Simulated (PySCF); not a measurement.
These 2 structures share the formula C4H9Cl3Ge. Method: PBE0-D3(BJ)/def2-SVP geometry optimisation, gas phase (PySCF 2.14.0). One conformer each; no zero-point energy, no entropy. No frequencies were run at this level. Point groups hold within 0.08 Å.

Question: Rank from lowest to highest electronic energy at this level (kcal/mol).
A. GeCl3(nBu) (`CCC[CH2][Ge]([Cl])([Cl])[Cl]`)
B. Ge(tBu)Cl3 (`C[C](C)(C)[Ge]([Cl])([Cl])[Cl]`)

Answer: B (0.0), A (3.2).

| SMILES | E (Eh) | E rel (kcal/mol) | dipole (D) | point group | A, B, C (MHz) |
| --- | --- | --- | --- | --- | --- |
| C[C](C)(C)[Ge]([Cl])([Cl])[Cl] | -3613.91132 | 0.0 | 3.20 | near C3v | 952.4, 787.8, 787.1 |
| CCC[CH2][Ge]([Cl])([Cl])[Cl] | -3613.90618 | 3.2 | 3.13 | C1 | 1138, 507.4, 492.4 |

Question: How do the relative energies change in single points at B3LYP/pcSseg-1 (pcSseg-2 on Ge) (no added dispersion term) on the same geometries?

Answer: 
| SMILES | PBE0-D3(BJ)/def2-SVP (kcal/mol) | B3LYP/pcSseg-1 (pcSseg-2 on Ge) (kcal/mol) | shift |
| --- | --- | --- | --- |
| C[C](C)(C)[Ge]([Cl])([Cl])[Cl] | 0.0 | 0.3 | +0.3 |
| CCC[CH2][Ge]([Cl])([Cl])[Cl] | 3.2 | 0.0 | -3.2 |

Each column counts from its own lowest isomer. CCC[CH2][Ge]([Cl])([Cl])[Cl] becomes the lowest; the largest shift is 3.2 kcal/mol.

Wall time of the runs with 17 atoms in the input: B3LYP/pcSseg-1 Ge:pcSseg-2 NMR shielding (2 runs), 26 to 45 s each; PBE0-D3(BJ)/def2-SVP geometry optimisation (2 runs), 1.8 to 2.8 min each. They ran on 2 threads of AMD EPYC 7R43 or Intel Xeon 6975P-C. The times give a sense of scale, and aren't a controlled comparison. The hosts were shared with other jobs, which can slow a run.
